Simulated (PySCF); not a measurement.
Compound: C3H9Si (charge +1).
Structure used (GFN2-xTB), in Å, numbered top down from 1:
```xyz
13
C3H9Si angstrom
C     -0.508    1.817   -0.005
Si     0.007    0.010   -0.017
C      1.820   -0.477    0.053
C     -1.310   -1.331   -0.063
H     -0.786    2.136    1.000
H      0.292    2.477   -0.342
H     -1.375    1.993   -0.644
H      2.100   -0.800    1.056
H      2.479    0.349   -0.215
H      2.041   -1.308   -0.618
H     -2.309   -0.928    0.108
H     -1.325   -1.840   -1.026
H     -1.130   -2.095    0.694
```

Vertical excitations from PySCF (density fitting, frozen core in the response, grid level 2 and gas phase unless stated; continuum runs use non-equilibrium linear response for the excitations) on a GFN2-xTB geometry. Reference run:

```tsv
settings	S1, eV (f)	S2, eV (f)	S3, eV (f)	S4, eV (f)	S5, eV (f)	S6, eV (f)	T1, eV (Tamm–Dancoff)	mean α (au)
wB97X-D/def2-SVPD, full TDDFT, 8 singlets	5.45 (0.000)	5.49 (0.000)	7.38 (0.000)	7.91 (0.057)	7.95 (0.064)	8.07 (0.006)	5.07	56.4
```

What do these settings give: revPBE/STO-3G, energy threshold 1e-07 Eh, full TDDFT, 1 singlet?

```json
{"settings": "revPBE/STO-3G, energy threshold 1e-07 Eh, full TDDFT, 1 singlet", "S1, eV (f)": "5.62 (0.000)", "S2, eV (f)": "–", "S3, eV (f)": "–", "S4, eV (f)": "–", "S5, eV (f)": "–", "S6, eV (f)": "–", "T1, eV (Tamm–Dancoff)": "5.21", "mean α (au)": "31.5"}
```

S1 moves by +0.17 eV; functional and basis change together, so the shift can't be laid on one. States are counted by energy in each run and needn't keep their character from row to row.

Which orbital pairs make up S1 in each run, and how does it sit against the orbital gap?

```json
{"settings": "wB97X-D/def2-SVPD, full TDDFT, 8 singlets", "S1 configurations (weight)": "H→L 0.94", "S1 (eV)": "5.45", "orbital gap (eV)": "10.69", "S1 − gap (eV)": "-5.24"}
{"settings": "revPBE/STO-3G, energy threshold 1e-07 Eh, full TDDFT, 1 singlet", "S1 configurations (weight)": "H→L 0.94", "S1 (eV)": "5.62", "orbital gap (eV)": "5.51", "S1 − gap (eV)": "+0.11"}
```


Note: wB97X-D ran without an empirical dispersion term, which enters the total energy and its gradient alone.

Wall times with 13 atoms in the input: TDDFT revPBE/STO-3G, 2.1 s on one thread of Intel Xeon Platinum 8488C; TDDFT wB97X-D/def2-SVPD, 12 s on one thread (processor not recorded). The times give a sense of scale, and aren't a controlled comparison. Some hosts were shared, so the times are rough.
